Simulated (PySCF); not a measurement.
Spinor energies of Hs⁹⁰⁺ (hassium, charge +90)

Start: [Ar]. Calculated with PySCF 2.14 in an uncontracted even-tempered set (17 s from 42 bohr⁻², ratio 2.4; 15 p from 54 bohr⁻², ratio 2.4; 4 d from 190 bohr⁻², ratio 2.6; 4 f from 280 bohr⁻², ratio 2.6): generalised Hartree-Fock with the X2C-1e Hamiltonian and a Gaussian nucleus; one run each with spin-orbit coupling (SO) switched off, then screened by Boettger's factors.

| spinor shell | electrons | ε, spin-free (eV) | ε, screened SO (eV) | weight of nominal j (screened SO) | rms radius, screened SO (bohr) |
| --- | --- | --- | --- | --- | --- |
| 1s1/2 | 2 | -183281.9 | -183061.7 | 1.000 | 0.0116 |
| 2s1/2 | 2 | -43720.5 | -43654.1 | 1.000 | 0.0472 |
| 2p1/2 | 2 | -35820.2 | -42675.2 | 1.000 | 0.0387 |
| 2p3/2 | 4 | -35820.2 | -33748.6 | 1.000 | 0.0502 |
| 3s1/2 | 2 | -17064.5 | -17045.2 | 1.000 | 0.117 |
| 3p1/2 | 2 | -14814.6 | -16644.2 | 1.000 | 0.109 |
| 3p3/2 | 4 | -14814.6 | -14234.4 | 1.000 | 0.129 |

```json
{"quantity": "E (hartree)", "spin-free": "-31326.51931", "screened SO": "-31588.41693"}
{"quantity": "M_J", "spin-free": "0", "screened SO": "0"}
{"quantity": "⟨J²⟩", "spin-free": "0.000", "screened SO": "0.000"}
{"quantity": "⟨L²⟩", "spin-free": "0.000", "screened SO": "0.356"}
{"quantity": "⟨S²⟩", "spin-free": "0.000", "screened SO": "0.356"}
```

Breit and QED terms are absent; they matter most for the inner s and p1/2 levels.

Densities and radii are taken from the X2C orbitals without a picture-change correction, which distorts them close to the nucleus.

Without spin-orbit coupling the j labels of p, d and f shells carry no meaning; the spin-free column gives the mean over the occupied spinors of each nl shell.
